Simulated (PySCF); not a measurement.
Al2(mu-F)2(Cl)4 (Al2Cl4F2), SMILES [F][Al]([Cl])[Cl].[F][Al]([Cl])[Cl] (of the two monomers; the molecule is their bridged dimer), neutral, multiplicity 1. Atoms are numbered in the order given.

```xyz
8

Al     0.0000     0.0000     1.4050
Al     0.0000     0.0000    -1.4050
F      1.1723     0.0000     0.0000
Cl     0.0000     1.8446     2.3669
Cl     0.0000    -1.8446     2.3669
F     -1.1723     0.0000     0.0000
Cl     0.0000     1.8446    -2.3669
Cl     0.0000    -1.8446    -2.3669
```
Charge 0, spin multiplicity 1.

Geometry: B3LYP-D3(BJ)/def2-SVP. The isomer is the one that the SMILES or the coordinates give; other isomers of the formula were not compared.

Level of theory: HF/def2-TZVP (PySCF).

The molecule is in vacuum.

Computed frontier levels, gap, dipole moment:
```
Quantity                                                                                                       Result
---------------------------------------------------------------------------------------------  ----------------------
highest occupied level                                                                                      -12.96 eV
lowest empty level                                                                                            2.24 eV
orbital gap                                                                                                  15.21 eV
dipole moment                                                                                                  0.00 D
quadrupole, principal values (traceless, Buckingham form, about the centre of nuclear charge)  -5.60, -4.17, 9.77 D·Å
```
